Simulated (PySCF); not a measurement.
# Quadrupolar nuclei of `N#C/C(F)=C(\F)[SiH3]` in NMR

Compound: C3H3F2NSi.
SMILES with atom numbers: `[N:1]#[C:2]/[C:3]([F:4])=[C:5](\[F:6])[SiH3:7]` (hydrogens: H8, H9, H10 on Si7)

Structure used (GFN2-xTB), in Å, numbered top down from 1:
```
atom  x, y, z in Å
N1     3.5614    0.1132    0.2992
C2     2.4514    0.1889    0.0259
C3     1.0748    0.2670   -0.2873
F4     0.7620    0.9391   -1.4172
C5     0.0622   -0.2536    0.4180
F6     0.3516   -0.9247    1.5421
Si7   -1.7767   -0.1048   -0.0738
H8    -2.0755    1.3238   -0.1192
H9    -1.9034   -0.7310   -1.3868
H10   -2.4990   -0.8131    0.9766
```

Computed at PBE0/pcSseg-1 (PySCF, non-relativistic):

| atom | environment | nucleus | spin I | Q (b) | CQ = χzz (MHz) | η |
| --- | --- | --- | --- | --- | --- | --- |
| N1 | nitrile nitrogen | 14N | 1 | 0.02044 | -4.912 | 0.213 |

**Question.** Recover the principal values of the field gradient from CQ = 234.96 MHz × Q × Vzz, η = (Vxx − Vyy)/Vzz and a zero trace.

**Answer.** The tensor is traceless, so η fixes the two smaller values:

```json
{"atom": "N1", "Vxx (au)": "0.402", "Vyy (au)": "0.621", "Vzz (au)": "-1.023", "Vzz (10²¹ V/m²)": "-9.94"}
```

**Question.** Give the quadrupolar product PQ = |CQ|√(1 + η²/3), the quadrupolar frequency νQ = 3|CQ|/[2I(2I − 1)] and the Larmor frequency ν0 = |g| × 7.62259 MHz/T × B at 28.2 T, with g(14N) = 0.40376.

**Answer.** 
```csv
atom,PQ (MHz),νQ (MHz),ν0 (MHz),νQ/ν0
N1,4.949,7.368,86.79,0.085
```

For N1: PQ = 4.912 × 1.0076, νQ = 4.912 × 1.5000, ν0 = 3.0777 MHz/T × 28.2 T.

**Question.** A static spin 1 shows, to first order, a doublet split by νQ with the field along z of the gradient, and by (3/4)|CQ|(1 + η) and (3/4)|CQ|(1 − η) along y and x. Give the last two for 14N.

**Answer.** N1: 4.471 and 2.898 MHz.

**Question.** Take a correlation time of 1.5 ps, isotropic tumbling and extreme narrowing. What quadrupolar relaxation rates and linewidths follow?

**Answer.** 1/T1 = 1/T2 = (3π²/10)(2I + 3)/[I²(2I − 1)] × PQ² × τc; the width is 1/(πT2).

| site | spin factor (2I + 3)/[I²(2I − 1)] | 1/T1 (s⁻¹) | T1 (ms) | linewidth (Hz) |
| --- | --- | --- | --- | --- |
| 14N at N1 | 5.000 | 544 | 1.84 | 173 |

The couplings are those of the rigid, isolated species; surroundings and motion change them. GFN2-xTB bond lengths can be off by several hundredths of an ångström, more for odd bonds, and the gradients follow them. The basis is small and wasn't made for field gradients, so the couplings can be 20 % off.

The PBE0/pcSseg-1 NMR shielding run behind this (10 atoms in its input) took 19 s of wall time on one thread of Intel Xeon Platinum 8259CL, with a peak memory of 0.69 GiB. The host was shared with other jobs.
